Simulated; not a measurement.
Results at the PBE0-D4/def2-TZVP geometry: size of the dipole moment (PBE/def2-TZVPP) 0.91 D; LUMO energy (ωB97M-V/def2-TZVPP) 1.37 eV; size of the dipole moment (ωB97M-V/def2-TZVPP) 0.96 D.

Each molecule was computed in one conformer, which needn't be the lowest.

Task: Which molecule gave them?
A. `B/C(C)=C/F`
B. `C=CC(=C)[SiH3]`
C. `[SiH3][SiH2]CS`
D. `[SiH3]C([SiH3])S`

Result: C. The others give `C=CC(=C)[SiH3]`: 0.72, 0.94, 0.73; `B/C(C)=C/F`: 0.50, 0.20, 0.16; `[SiH3]C([SiH3])S`: 0.54, 1.39, 0.62.

Wall times of runs on species here: PBE0-D4/def2-TZVP vibrational analysis (2 runs), 93 s to 2.7 min each. They ran on 4 threads of Arm Neoverse V2 (where recorded). Some shared hosts; development build.
